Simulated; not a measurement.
Results of a calculation; reference values are marked as such.
Task: All-electron atom: the hassium ion Hs3+ in [Rn] 5f14 6d4 7s1 (the NIST ground configuration). Level of theory: Dirac Kohn-Sham, RPBE, spin-unpolarised, spherical densities, finite nucleus; open shells fill j = l - 1/2 first; Fermi nuclear charge, rms radius 5.97 fm (estimated from 0.836 A^(1/3) + 0.57 fm) (a radial shooting solver on a logarithmic mesh with Libxc functionals).

Spin-orbit splittings of the eigenvalues, e(l+1/2) - e(l-1/2), with zeta = 2 splitting/(2l+1) and mean radii in bohr:

shell  occ.  splitting (eV)  zeta (eV)  <r> j=l-1/2  <r> j=l+1/2
2p        6               ?          ?      0.03387      0.04655
3p        6            2117       1411       0.1056       0.1282
3d       10           378.3      151.3       0.1095       0.1158
4p        6           594.0      396.0       0.2404       0.2822
4d       10           99.62      39.85       0.2741       0.2855
4f       14           28.84      8.240       0.2655       0.2708
5p        6           164.5      109.6       0.4982       0.5824
5d       10           23.74      9.497       0.6225       0.6490
5f       14           4.495      1.284       0.7920       0.8123
6p        6           30.81      20.54        1.109        1.346
6d        4           2.467     0.9867        1.763        1.862
7p        0           4.467      2.978        2.762        3.273

Estimate the 2p splitting.

Result: 8831 eV (zeta = 5888 eV).

Cost: the run behind this took 0.28 s (wall time) on one thread (processor not recorded).
